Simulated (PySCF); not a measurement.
Telling isomers of C9H9N apart by NMR

Theory: GIAO PBE0/pcSseg-1 shieldings, GFN2-xTB geometry, in PySCF 2.14.0 with density-fitted response routines (a single conformation, no solvent model, non-relativistic Hamiltonian, rapidly exchanging positions averaged).

Referencing at the same level of theory: TMS for ¹H (σ = 31.72 ppm) and ¹³C (σ = 186.93 ppm). Where no couplings were computed, multiplicities follow the n + 1 count of equivalent neighbours, and m marks all less simple cases (inequivalent or close neighbours, rings, F or P nearby). Shifts are as computed. Against solution values, carbons near 30 ppm lie about +3 ppm off and those near 130 ppm about +5 ppm. Of 1211 compounds with measured shifts, 218 miss one by over three times the rms of a fit or turn the order of signals round; such compounds aren't used in these exercises. OH and NH positions are gas-phase values without hydrogen bonding to other molecules.

(1) Tabulate the signals of `CC#Cc1ccccc1N`, `C=NC1=C[C@H]2C=C[C@@H]1C=C2`, `Cn1ccc2ccccc21`, `Nc1ccc2c(c1)C=CC2` and their relative energies.

(2) What is the quickest way to tell Cn1ccc2ccccc21 from Nc1ccc2c(c1)C=CC2?

(3) What is the quickest way to tell CC#Cc1ccccc1N from C=NC1=C[C@H]2C=C[C@@H]1C=C2?

(4) What is the quickest way to tell CC#Cc1ccccc1N from Cn1ccc2ccccc21?

## Answers

(1) 
| SMILES | carbon types | δC | δH | E rel. (kcal/mol) |
| --- | --- | --- | --- | --- |
| CC#Cc1ccccc1N | 4×C 4×CH 1×CH3 | 154.2, 140.1, 134.6, 121.4, 116.2, 109.9, 99.5, 83.6, 5.9 | 7.57 (d, 1H), 7.33 (m, 1H), 6.80 (m, 1H), 6.73 (d, 1H), 4.01 (br s, 2H), 2.32 (s, 3H) | 35.6 |
| C=NC1=C[C@H]2C=C[C@@H]1C=C2 | 1×C 7×CH 1×CH2 | 177.3, 151.0, 149.3, 147.1, 122.9, 58.2, 51.5 | 7.41 (d, 1H), 7.27 (m, 2H), 7.22 (m, 2H), 6.77 (d, 1H), 6.09 (d, 1H), 4.70 (m, 1H), 4.51 (m, 1H) | 73.8 |
| Cn1ccc2ccccc21 | 2×C 6×CH 1×CH3 | 140.2, 134.7, 132.5, 126.3, 126.2, 124.8, 112.5, 106.5, 34.5 | 7.99 (d, 1H), 7.53 (m, 1H), 7.46 (m, 1H), 7.46 (m, 1H), 6.92 (m, 1H), 6.71 (m, 1H), 3.90 (s, 3H) | 0.0 |
| Nc1ccc2c(c1)C=CC2 | 3×C 5×CH 1×CH2 | 151.8, 151.3, 143.2, 139.6, 137.6, 129.8, 113.7, 109.6, 42.2 | 7.50 (d, 1H), 7.01 (d, 1H), 6.85 (s, 1H), 6.72 (m, 1H), 6.58 (d, 1H), 3.40 (m, 2H), 3.36 (br s, 2H) | 6.9 |

Energies are electronic energies at PBE0/pcSseg-1 on these geometries, without zero-point or thermal terms, each for the one conformer computed, which needn't be the lowest.

(2) Both give the same number of carbon signals, but DEPT or the intensities differ. The first has a methyl carbon bonded to N (CH3) at 34.5 ppm, the second an sp3 CH2 on an aromatic ring at 42.2 ppm. Their most deshielded carbons lie at 140.2 and 151.8 ppm. In the proton spectra the most deshielded non-exchanging signals are 7.99 (d, 1H) and 7.50 (d, 1H).

(3) Count the carbon signals: 9 against 7. The first has a substituted aromatic carbon (C) at 109.9 ppm, the second a C=N carbon (CH2) at 147.1 ppm. Their most deshielded carbons lie at 154.2 and 177.3 ppm.

(4) Both give the same number of carbon signals, but DEPT or the intensities differ. The first has an alkyne carbon (C) at 83.6 ppm, the second a methyl carbon bonded to N (CH3) at 34.5 ppm. Their most deshielded carbons lie at 154.2 and 140.2 ppm. In the proton spectra the most deshielded non-exchanging signals are 7.57 (d, 1H) and 7.99 (d, 1H).

Time and hardware: 4 timed runs behind this (PBE0/pcSseg-1 NMR shielding; inputs of 19 atoms) took 34 to 51 s of wall time each, on one thread of Arm Neoverse V1 (where recorded). Some hosts were shared with other jobs, which can slow a run.
